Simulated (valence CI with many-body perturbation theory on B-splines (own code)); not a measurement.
## From CI to CI+MBPT in Cf⁴⁹⁺

Computed by relativistic CI+MBPT: three valence electrons over a frozen Dirac-Fock core [Kr] 4d10, a basis of 8 s, 8 p, 9 d, 9 f, 6 g, 3 h, 2 i functions for each j, with the one-electron correlation potential Σ1, the two-electron term Σ2, the three-electron term Σ3, Breit, model QED; selected CI, second order for the rest, scaled by the run's own slope (own B-spline code, finite nucleus).

No measured spectrum was set against this ion. As an estimate, large intervals hold to a few tenths of a per cent, small ones and those within an open d or f shell to about a per cent. Core correlation moves these levels by up to 7500 cm⁻¹, and in measured spectra 5 to 20 % of such shifts remained as error; rates that hang on mixing are uncertain with them. Only levels of the ground parity were solved; by the run's estimate the other parity begins above the list, which can be wrong where configurations are misplaced.

Each rung adds one term. CI alone is the Dirac-Coulomb CI over the frozen core; QED comes last and gives the full result, which names the levels. Energies are above (4f5/2^3) J=9/2 on the same rung, in eV.

Levels are named by their leading jj configuration (3d3/2^4 stands for four electrons in 3d with j = 3/2), which in mixed levels can hold well under half, so a name can repeat and another be missing. Letters in brackets count levels of one name in rising energy.

```tsv
Level	CI alone	+ Σ1	+ Σ2	+ Σ3	+ Breit	Full
(4f5/2^3) J=3/2	8.141	8.152	7.573	7.651	8.003	8.004
(4f5/2^3) J=5/2	13.343	13.366	12.729	12.765	13.130	13.134
(4f5/2^2 4f7/2) J=11/2 [a]	19.325	19.486	19.729	19.746	19.033	19.108
(4f5/2^2 4f7/2) J=9/2 [a]	23.666	23.830	23.896	23.870	23.266	23.340
(4f5/2^2 4f7/2) J=13/2	26.775	26.955	27.023	27.042	25.971	26.051
(4f5/2^2 4f7/2) J=5/2 [a]	26.641	26.812	26.568	26.592	26.262	26.338
(4f5/2^2 4f7/2) J=3/2 [a]	26.746	26.917	26.676	26.817	26.553	26.629
(4f5/2^2 4f7/2) J=7/2 [a]	27.159	27.331	27.233	27.202	26.686	26.762
(4f5/2^2 4f7/2) J=15/2	31.029	31.212	31.060	31.082	29.788	29.868
(4f5/2^2 4f7/2) J=7/2 [b]	30.770	30.951	30.554	30.582	30.253	30.332
(4f5/2^2 4f7/2) J=1/2	33.314	33.494	32.867	33.013	32.725	32.802
(4f5/2^2 4f7/2) J=5/2 [b]	33.371	33.547	32.893	32.981	32.790	32.864
(4f5/2^2 4f7/2) J=3/2 [b]	33.484	33.663	33.012	33.121	32.867	32.943
(4f5/2^2 4f7/2) J=11/2 [b]	34.094	34.278	33.785	33.896	33.070	33.148
(4f5/2^2 4f7/2) J=9/2 [b]	36.798	37.000	36.376	36.408	35.702	35.787
(4f5/2 4f7/2^2) J=13/2 [a]	42.305	42.624	42.972	42.988	41.561	41.708
(4f5/2 4f7/2^2) J=9/2 [a]	46.351	46.680	46.829	46.798	45.605	45.755
(4f5/2 4f7/2^2) J=7/2 [a]	46.979	47.284	47.007	47.047	46.259	46.391
(4f5/2 4f7/2^2) J=15/2	47.834	48.170	48.314	48.348	46.569	46.722
(4f5/2 4f7/2^2) J=11/2 [a]	47.791	48.122	48.316	48.257	46.898	47.048
(4f5/2 4f7/2^2) J=7/2 [b]	49.005	49.271	48.670	48.661	47.958	48.075
(4f5/2 4f7/2^2) J=3/2 [a]	48.612	48.945	48.921	49.054	48.173	48.323
(4f5/2 4f7/2^2) J=5/2 [a]	51.213	51.553	51.504	51.568	50.561	50.713
(4f5/2 4f7/2^2) J=9/2 [b]	51.973	52.306	51.973	52.022	50.981	51.129
(4f5/2 4f7/2^2) J=1/2	53.311	53.652	53.347	53.540	52.650	52.801
(4f5/2 4f7/2^2) J=11/2 [b]	53.894	54.241	54.067	54.117	52.671	52.825
(4f5/2 4f7/2^2) J=13/2 [b]	54.818	55.161	54.998	55.136	53.499	53.650
(4f5/2 4f7/2^2) J=17/2	56.381	56.727	56.471	56.521	54.467	54.620
(4f5/2 4f7/2^2) J=3/2 [b]	55.949	56.296	55.735	55.846	54.954	55.106
(4f5/2 4f7/2^2) J=5/2 [b]	57.396	57.741	57.285	57.298	56.492	56.643
(4f5/2 4f7/2^2) J=7/2 [c]	60.995	61.317	60.276	60.336	59.604	59.740
```

**Question.** How does the ionisation energy move along the ladder, and which term matters most?

**Answer.** CI alone 2610.8, + Σ1 2614.8, + Σ2 2622.3, + Σ3 2622.4, + Breit 2621.3, + QED 2621.6 eV. The largest step is Σ2, 7.5 eV. NIST lists 2580 ± 120 eV (theoretical).

Time and hardware: the run behind this took 82 s of wall time on one thread of Intel Xeon at 2.3 GHz. The host was shared, so the time is rough.
